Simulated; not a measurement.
A set of 12 reactions (substitution), with CCSD(T)/CBS values in kJ/mol:

```csv
reaction,ΔE
`C=C[CH2][InH2]` + `OCF` → `C=CCOCF` + `[InH3]`,76.6
`C=CC(Cl)Br` + HBr → `ClC(Br)Br` + `C=C`,58.0
`C=C(N)CBr` + HI → `C=C(N)I` + `CBr`,27.4
`C=C(CC)CC` + `[OH][SnH3]` → `CC[O][SnH3]` + `C=CCC`,54.0
`C[O][GeH]([F])[O]C` + `[CH3][Al]([OH])[F]` → `C[O][Al]([CH3])[F]` + `C[O][GeH]([OH])[F]`,3.8
`COB([SiH3])Cl` + `[NH2][Cd][SH]` → `C[S][Cd][NH2]` + `OB([SiH3])Cl`,-23.6
`F[CH2][GeH2][Cl]` + `OB[SiH3]` → `FCOB[SiH3]` + `[Cl][GeH3]`,29.1
`IC1CCC1` + NH₃ → `NC1CCC1` + HI,30.7
`FCCl` + `N#CO` → `N#COCF` + HCl,-2.0
`C[NH][InH][OH]` + `NB(F)[SiH2]Cl` → `CNB(F)[SiH2]Cl` + `[NH2][InH][OH]`,-15.3
`C=CCN([SiH3])C=C` + `CC[SeH]` → `C=C[Se]CC` + `C=CN(C)[SiH3]`,-1.8
`CB1O[SiH2]1` + `BNC` → `BN(C)C` + `B1O[SiH2]1`,78.7
```

Isolated molecules relaxed with PBE0-D4/def2-TZVP; ΔE leaves out vibrations. CBS: MP2 limit from def2 TZ/QZ plus the TZ coupled-cluster correction, frozen cores. Small cases extrapolate CCSD(T) itself. DFT in def2-TZVPP. B3LYP here is the variant with VWN-RPA as its local correlation; programs differ in this. def2 core potentials past Kr. For Br, Cd, Ge, I, In, Se, Sn outer-core shells are correlated without core-valence functions, which leaves a few kJ/mol of doubt a bond. Scalar relativity is left out up to krypton. Each species was taken in one conformer, which may not be the lowest.

Give the mean, mean absolute and largest difference (level minus CCSD(T)/CBS, kJ/mol) for: PBE-D4, r2SCAN-D4, ωB97X-V, PBE0, B3LYP, HF/def2-TZVPP, SCS-MP2/def2-TZVPP, CCSD/def2-TZVPP, CCSD(T)/def2-TZVPP, HF/def2-QZVPP, MP2/def2-QZVPP, SCS-MP2/def2-QZVPP, HF/CBS(def2), CCSD/CBS(def2). (An estimate is asked.)

The program gave:
| level | mean | mean absolute | largest |
| --- | --- | --- | --- |
| PBE-D4 | -1.9 | 3.6 | -8.2 |
| r2SCAN-D4 | -1.7 | 3.9 | -9.9 |
| ωB97X-V | -3.6 | 5.4 | -24.8 |
| PBE0 | -2.2 | 4.6 | -14.4 |
| B3LYP | -4.4 | 6.2 | -22.3 |
| HF/def2-TZVPP | -6.5 | 13.0 | -48.5 |
| SCS-MP2/def2-TZVPP | -1.8 | 2.0 | -7.9 |
| CCSD/def2-TZVPP | -2.0 | 4.8 | -16.7 |
| CCSD(T)/def2-TZVPP | -1.5 | 3.2 | -10.6 |
| HF/def2-QZVPP | -6.7 | 13.0 | -48.5 |
| MP2/def2-QZVPP | 1.7 | 4.1 | 13.4 |
| SCS-MP2/def2-QZVPP | -1.0 | 1.5 | -4.3 |
| HF/CBS(def2) | -6.7 | 13.0 | -48.5 |
| CCSD/CBS(def2) | -0.5 | 1.8 | -6.1 |

The largest T1 diagnostic in the set is 0.017, for `B1O[SiH2]1` (customary mark 0.02).

CCSD(T)/CBS is a level of theory with its own doubt, and the functionals carry their triple-zeta basis error, so these figures describe this set and don't rank the functionals.

Wall times of runs on species here (2 to 18 atoms): PBE-D4/def2-TZVPP single point (47 runs), 0.25 to 20 s each on 2 to 4 threads, plus one NVIDIA H100 GPU for 6 of the runs; wB97X-V/def2-TZVPP single point (47 runs), 0.6 to 29 s each on 2 to 4 threads, plus one NVIDIA H100 GPU for 6 of the runs; MP2/def2-QZVPP single point (36 runs), 4 to 77 s each on 2 to 4 threads, plus one NVIDIA H100 GPU for 7 of the runs; PBE0-D4/def2-TZVP vibrational analysis (32 runs), 1.5 s to 5 min each on 2 to 4 threads. They ran on various AMD EPYC, Arm Neoverse and Intel Xeon processors (where recorded). Some hosts and some GPUs were shared with other jobs. The program was a development build.
